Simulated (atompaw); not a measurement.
## Scattering properties, PAW (atompaw) potential for Gd (Z = 64)

atompaw 4.2.0.5 input, output lines left out:

```
Gd 64
GGA-PBE scalarrelativistic loggrid 2001 logderivrange -3 5 201
6 6 5 4 0 0
6 1 0
5 2 1
4 3 7
0 0 0
c
c
c
c
c
v
c
c
c
c
v
c
c
v
v
3
3.00 2.90 3.00 1.60
y
0.3
n
y
1.05
n
y
0.5
n
y
0.05
n
custom rrkj gramschmidtortho sinc
4 0 troulliermartins
3.00
3.00
3.00
3.00
3.00
3.00
0.65
0.65
```

The phase is arctan(r·u′/u) with u = r·R(r), unwrapped; energies in Ry, scanned from -3 to 5 Ry. A pole is an energy at which the radial function vanishes at the test radius. The pseudo phase is shifted by a multiple of π to meet the all-electron one at the reference energy, and phase errors are pseudo minus all-electron; the curves can meet again beyond the range given. Levels narrower than the energy grid can be missing from the lists of poles. n/a: not evaluated, since a narrow level or a reset projector energy made the automatic matching unsafe.

| channel | radius (bohr) | reference energy (Ry) | poles, all-electron | poles, pseudo | unbroken range about the reference energy with phases within 0.05 rad | phase error 1 Ry above the reference energy (rad) |
| --- | --- | --- | --- | --- | --- | --- |
| s | 3.00 | -0.30 | 2.13 | 2.10 | n/a | n/a |
| p | 3.00 | -0.10 | -1.89, 3.39 | -1.62, 3.46 | above -1.5 | +0.000 |
| d | 3.00 | -0.19 | 0.47 | 0.47, 4.28 | below 2.1 | -0.000 |
| f | 3.00 | -0.64 | -0.61, 3.16 | -0.61, 3.03 | below 3.7 | -0.000 |

Note: ghost states, extra bound levels that the all-electron valence spectrum of the same l lacks: p at -23.2 eV, s at -20.5 eV. A true bound ghost makes a file unfit for plane-wave use.

Phases in the p channel:

```tsv
E (Ry)	all-electron	pseudo
-3.00	1.330	1.355
-2.76	1.303	1.340
-2.52	1.253	1.319
-2.28	1.098	1.286
-2.04	-1.071	1.210
-1.80	-1.643	0.427
-1.56	-1.732	-1.647
-1.32	-1.779	-1.758
-1.08	-1.817	-1.810
-0.84	-1.856	-1.853
-0.60	-1.901	-1.900
-0.36	-1.958	-1.958
-0.12	-2.037	-2.037
0.12	-2.158	-2.158
0.36	-2.362	-2.361
0.60	-2.736	-2.736
0.84	-3.332	-3.332
1.08	-3.874	-3.874
1.32	-4.186	-4.186
1.56	-4.358	-4.357
1.80	-4.463	-4.461
2.04	-4.532	-4.531
2.28	-4.583	-4.580
2.52	-4.621	-4.618
2.76	-4.652	-4.648
3.00	-4.677	-4.673
3.24	-4.700	-4.695
3.48	-4.720	-4.714
3.72	-4.739	-4.732
3.96	-4.757	-4.749
4.20	-4.775	-4.766
4.44	-4.793	-4.783
4.68	-4.813	-4.801
4.92	-4.835	-4.820
```

Time and hardware: the atompaw run behind this took 10 s of wall time on one thread (processor not recorded).
